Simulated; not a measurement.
Problem. The mean radii <r> (bohr) of the occupied orbitals of an atom or ion are listed with their occupations. All-electron calculation, Dirac Kohn-Sham, PBE, spin-unpolarised, spherical densities, finite nucleus; Fermi nuclear charge, rms radius of each element as measured or else 0.836 A^(1/3) + 0.57 fm. Program: a radial shooting solver on a logarithmic mesh with Libxc functionals.

| orbital | occ. | <r> |
|---|---|---|
| 1s1/2 | 2 | 0.01035 |
| 2s1/2 | 2 | 0.04245 |
| 2p1/2 | 2 | 0.03319 |
| 2p3/2 | 4 | 0.04605 |
| 3s1/2 | 2 | 0.1121 |
| 3p1/2 | 2 | 0.1038 |
| 3p3/2 | 4 | 0.1267 |
| 3d3/2 | 4 | 0.1082 |
| 3d5/2 | 6 | 0.1145 |
| 4s1/2 | 2 | 0.2407 |
| 4p1/2 | 2 | 0.2364 |
| 4p3/2 | 4 | 0.2786 |
| 4d3/2 | 4 | 0.2703 |
| 4d5/2 | 6 | 0.2818 |
| 4f5/2 | 6 | 0.2615 |
| 4f7/2 | 8 | 0.2669 |
| 5s1/2 | 2 | 0.4794 |
| 5p1/2 | 2 | 0.4885 |
| 5p3/2 | 4 | 0.5731 |
| 5d3/2 | 4 | 0.6109 |
| 5d5/2 | 6 | 0.6372 |
| 6s1/2 | 2 | 1.002 |
| 6p1/2 | 2 | 1.080 |
| 5f5/2 | 6 | 0.7673 |
| 5f7/2 | 8 | 0.7868 |
| 6p3/2 | 4 | 1.322 |
| 6d3/2 | 2.4 | 1.803 |
| 7s1/2 | 2 | 2.533 |
| 6d5/2 | 3.6 | 1.939 |
| 7d3/2 | 0.4 | 10.18 |
| 7d5/2 | 0.6 | 10.48 |

Name the element and its charge. Open shells, if any, are shared by 2j + 1.

Solution. Z = 109, meitnerium, charge 0: Mt in [Rn] 5f14 6d6 7s2 7d1. The 1s radius gives Z: for a bare nucleus <r> = (2 gamma + 1)/(2Z) with gamma = sqrt(1 - (Z/c)^2), 0.01015 bohr for Z = 109, and screening makes it slightly larger (0.01035 here). The occupations add up to 109, and the charge is Z minus that.

The calculation behind this took 0.33 s of wall time on one thread (processor not recorded).
